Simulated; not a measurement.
CsF (SMILES [F][Cs]), singlet, at a GFN2-xTB geometry (such geometries of metal compounds can be far from the true shape) (core potentials on Cs).

Input for the program:
Input:
```yaml
crystal:
  periodic: [false, false, false]
  atoms:
    - {symbol: Cs, position_ang: [-0.00000000, -0.00000000, -0.32413647]}
    - {symbol: F, position_ang: [0.00000000, 0.00000000, 1.98083399]}
basis:
  gaussian:
    orbitals: def2-SVP
hamiltonian:
  xc: b3lyp5
```

Problem. What is the computed total energy (B3LYP5/def2-SVP)?

Solution. -119.8953 Eh

Problem. Give the number of basis functions at the level B3LYP5/def2-SVP.

Solution. 38
